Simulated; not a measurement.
A set of 12 reactions (ligand exchange), with CCSD(T)/CBS values in kJ/mol:

```csv
reaction,ΔE
`F[SiH2][SiH](Cl)Cl` + `BCS` → `BCS[SiH2]F` + `Cl[SiH2]Cl`,-81.9
`CS[SiH2][SiH3]` + `NN[SiH3]` → `NN([SiH3])[SiH3]` + `CS[SiH3]`,-51.6
`[OH][AlH2]` + `O[SiH2]O` → `O[SiH2][O][AlH2]` + H₂O,-24.0
`BCC(F)Br` + `C=C[SiH2]N` → `BN[SiH2]C=C` + `CC(F)Br`,-142.1
`C[CH2][AlH][AlH][SiH3]` + `N=C(O)CO` → `OC/C(O)=N\[SiH3]` + `C[CH2][AlH][AlH2]`,-35.8
`[AlH2][S][SnH3]` + `OCS` → `SC[O][SnH3]` + `[AlH2][SH]`,31.9
`[SiH3][GeH]1[CH2][Se]1` + `N[AsH2]` → `N[AsH][SiH3]` + `[CH2]1[GeH2][Se]1`,5.7
`N[Si@H](F)[Si@@H](N)F` + `N[SiH](O)S` → `N[Si@H](F)S[Si@@H](N)O` + `N[SiH2]F`,-103.2
`O[BH][GaH][GeH3]` + HCl → `OBCl` + `[GaH2][GeH3]`,-112.9
`O[SiH2]C[SiH](O)Cl` + `[AsH3]` → `O[SiH2][AsH2]` + `C[SiH](O)Cl`,-0.9
`C[B-]1(Cl)OC(C(F)(F)F)=CC(C(F)(F)F)=[O+]1` + H–F → `F[B-]1(Cl)OC(C(F)(F)F)=CC(C(F)(F)F)=[O+]1` + CH₄,-124.1
`C[SiH]([AlH2])N[SiH3]` + `O[SiH2][SeH]` → `O[SiH2][Se][SiH3]` + `C[SiH](N)[AlH2]`,7.0
```

Calculated with an electronic-structure code (gas phase, PBE0-D4/def2-TZVP geometries, no zero-point term in ΔE). CBS: MP2 limit from def2 TZ/QZ plus the TZ coupled-cluster correction, frozen cores. This one scheme is used for every species. Functionals use def2-TZVPP. B3LYP here is the variant with VWN-RPA as its local correlation; programs differ in this. def2 core potentials past Kr. For As, Br, Ga, Ge, Se, Sn outer-core shells are correlated without core-valence functions, which leaves a few kJ/mol of doubt a bond. Scalar relativity is left out up to krypton. Each species was taken in one conformer, which may not be the lowest. Close contacts that the SMILES don't draw, and that count in the energies: H···Al 2.00 Å in `C[SiH]([AlH2])N[SiH3]`.

**Question.** Give the mean, mean absolute and largest difference (level minus CCSD(T)/CBS, kJ/mol) for: PBE-D4, B3LYP-D4, ωB97X-V, ωB97M-V, PBE, r2SCAN, PBE0, B3LYP, HF/def2-TZVPP, SCS-MP2/def2-TZVPP, HF/def2-QZVPP, MP2/def2-QZVPP, MP2/CBS(def2), CCSD/CBS(def2). (Best estimate.)

**Answer.** The program gave:
```json
{"level": "PBE-D4", "mean": "4.6", "mean absolute": "6.5", "largest": "20.6"}
{"level": "B3LYP-D4", "mean": "-0.9", "mean absolute": "3.8", "largest": "-12.7"}
{"level": "ωB97X-V", "mean": "0.1", "mean absolute": "4.0", "largest": "-9.7"}
{"level": "ωB97M-V", "mean": "-1.7", "mean absolute": "4.0", "largest": "-9.9"}
{"level": "PBE", "mean": "4.4", "mean absolute": "8.7", "largest": "22.7"}
{"level": "r2SCAN", "mean": "-1.1", "mean absolute": "4.6", "largest": "-17.9"}
{"level": "PBE0", "mean": "3.0", "mean absolute": "7.3", "largest": "18.2"}
{"level": "B3LYP", "mean": "-1.2", "mean absolute": "6.3", "largest": "-21.7"}
{"level": "HF/def2-TZVPP", "mean": "-7.2", "mean absolute": "9.9", "largest": "-33.4"}
{"level": "SCS-MP2/def2-TZVPP", "mean": "-3.8", "mean absolute": "4.4", "largest": "-11.3"}
{"level": "HF/def2-QZVPP", "mean": "-7.6", "mean absolute": "10.2", "largest": "-33.5"}
{"level": "MP2/def2-QZVPP", "mean": "-3.7", "mean absolute": "4.7", "largest": "-11.3"}
{"level": "MP2/CBS(def2)", "mean": "-3.5", "mean absolute": "5.0", "largest": "-11.7"}
{"level": "CCSD/CBS(def2)", "mean": "-0.2", "mean absolute": "1.4", "largest": "3.3"}
```

The largest T1 diagnostic in the set is 0.015, for `F[B-]1(Cl)OC(C(F)(F)F)=CC(C(F)(F)F)=[O+]1` (customary mark 0.02).

CCSD(T)/CBS is a level of theory with its own doubt, and the functionals carry their triple-zeta basis error, so these figures describe this set and don't rank the functionals.

Wall times of runs on species here (2 to 20 atoms): PBE-D4/def2-TZVPP single point (48 runs), 0.2 to 8.5 s each on 2 to 11 threads, plus one NVIDIA H100 GPU for 7 of the runs; B3LYP-D4/def2-TZVPP single point (48 runs), 0.25 to 12 s each on 2 to 11 threads, plus one NVIDIA H100 GPU for 7 of the runs; wB97X-V/def2-TZVPP single point (48 runs), 0.4 to 18 s each on 2 to 11 threads, plus one NVIDIA H100 GPU for 7 of the runs; MP2/def2-QZVPP single point (40 runs), 4.5 to 51 s each on 2 to 11 threads, plus one NVIDIA H100 GPU for 7 of the runs; PBE0-D4/def2-TZVP relaxation (47 runs), 0.65 to 94 s each on 2 to 11 threads, plus one NVIDIA H100 GPU for 7 of the runs; PBE0-D4/def2-TZVP vibrational analysis (33 runs), 0.8 s to 5.3 min each on 2 to 4 threads. They ran on various AMD EPYC, Arm Neoverse and Intel Xeon processors (where recorded). Some hosts and some GPUs were shared with other jobs. The program was a development build.
